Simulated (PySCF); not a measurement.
These 10 structures share the formula C5H8O2. Method: PySCF 2.14.0, PBE0-D3(BJ)/def2-SVP geometry optimisation, gas phase. Energies are electronic, without zero-point or thermal terms, for one conformer each. No frequencies were run at this level. Point groups hold within 0.08 Å.

**Question.** Rank from lowest to highest electronic energy at this level (kcal/mol).
A. `[CH3:1][O:2]/[CH:3]=[CH:4]\[CH2:5][CH:6]=[O:7]` with C1–O2–C3–C4 -171°, C3–C4–C5–C6 -92°, C4–C5–C6–O7 -126°
B. `[CH2:1]=[CH:2][CH2:3][O:4][C:5]([CH3:6])=[O:7]` with C1–C2–C3–O4 117°, C2–C3–O4–C5 -87°, C3–O4–C5–C6 177° (allyl acetate)
C. `[CH2:1]=[CH:2][C@H:3]([CH3:4])[C:5](=[O:6])[OH:7]` with C1–C2–C3–C4 -122°, C2–C3–C5–O6 81°, C3–C5–O7–H 177° (2-methyl-3-butenoic acid)
D. `[CH2:1]=[C:2]([O:3][CH3:4])[C:5]([CH3:6])=[O:7]` with C1–C2–O3–C4 0°, C1–C2–C5–C6 179°
E. `[CH2:1]=[C:2]([CH3:3])[C:4](=[O:5])[O:6][CH3:7]` with C1–C2–C4–O5 -1°, C2–C4–O6–C7 180° (methyl methacrylate)
F. `[CH2:1]=[CH:2][O:3][C:4](=[O:5])[CH2:6][CH3:7]` with C1–C2–O3–C4 180°, C2–O3–C4–O5 0°, O3–C4–C6–C7 177° (vinyl propionate)
G. `[O:1]=[C:2]1[CH2:3][CH2:4][O:5][CH2:6][CH2:7]1` with O1–C2–C3–C4 -132°, C2–C3–C4–O5 -53°, C3–C4–O5–C6 62°, C4–O5–C6–C7 -62°
H. `[CH3:1][C:2](=[O:3])[CH2:4][C:5]([CH3:6])=[O:7]` with C1–C2–C4–C5 88°, C2–C4–C5–C6 89° (2,4-pentanedione)
I. `[CH3:1][CH2:2][C@H:3]1[O:4][CH2:5][C:6]1=[O:7]` with C1–C2–C3–O4 -178°
J. `[CH3:1][O:2][C:3](=[O:4])[CH:5]1[CH2:6][CH2:7]1` with C1–O2–C3–O4 0°, O2–C3–C5–C6 -146°

**Answer.** H (0.0), C (0.7), G (4.5), F (6.0), E (6.6), J (7.4), B (9.6), D (21.9), I (25.1), A (33.4).

As drawn, the highest has a C=C bond outside aromatic rings, which the lowest lacks. Neighbours under 2.5 kcal/mol apart (CC(=O)CC(C)=O and C=C[C@H](C)C(=O)O; O=C1CCOCC1 and C=COC(=O)CC; C=COC(=O)CC and C=C(C)C(=O)OC; C=C(C)C(=O)OC and COC(=O)C1CC1; others) can change places with a better method, another conformer or zero-point energy.

| SMILES | E (Eh) | E rel (kcal/mol) | dipole (D) | point group | A, B, C (MHz) |
| --- | --- | --- | --- | --- | --- |
| CC(=O)CC(C)=O | -345.15645 | 0.0 | 1.51 | – | 4119, 2005, 1575 |
| C=C[C@H](C)C(=O)O | -345.15531 | 0.7 | 1.41 | C1 | 3569, 2080, 1628 |
| O=C1CCOCC1 | -345.14922 | 4.5 | 1.69 | Cs | 4616, 2551, 1818 |
| C=COC(=O)CC | -345.14684 | 6.0 | 1.58 | near Cs | 8880, 1342, 1183 |
| C=C(C)C(=O)OC | -345.14589 | 6.6 | 1.86 | near Cs | 4730, 2062, 1462 |
| COC(=O)C1CC1 | -345.14467 | 7.4 | 1.56 | near Cs | 7309, 1637, 1507 |
| C=CCOC(C)=O | -345.14112 | 9.6 | 1.55 | C1 | 5503, 1644, 1464 |
| C=C(OC)C(C)=O | -345.12147 | 21.9 | 3.47 | Cs | 4662, 2041, 1445 |
| CC[C@H]1OCC1=O | -345.11648 | 25.1 | 0.83 | C1 | 4151, 2310, 1605 |
| CO/C=C\CC=O | -345.10319 | 33.4 | 4.55 | C1 | 7344, 1154, 1065 |

**Question.** As an exercise, what shares would exp(−E/RT) give at 298.15 K from these electronic energies alone (no entropy, no degeneracies)?

**Answer.** RT = 0.592 kcal/mol: CC(=O)CC(C)=O 77.0 %, C=C[C@H](C)C(=O)O 23.0 %, O=C1CCOCC1 under 0.1 %, C=COC(=O)CC under 0.1 %, C=C(C)C(=O)OC under 0.1 %, COC(=O)C1CC1 under 0.1 %, C=CCOC(C)=O under 0.1 %, C=C(OC)C(C)=O under 0.1 %, CC[C@H]1OCC1=O under 0.1 %, CO/C=C\CC=O under 0.1 %.

Time and hardware: 10 timed runs behind this (PBE0-D3(BJ)/def2-SVP geometry optimisation; inputs of 15 atoms) needed 22 to 69 s of wall time each (median 42 s), on one thread (processor not recorded).
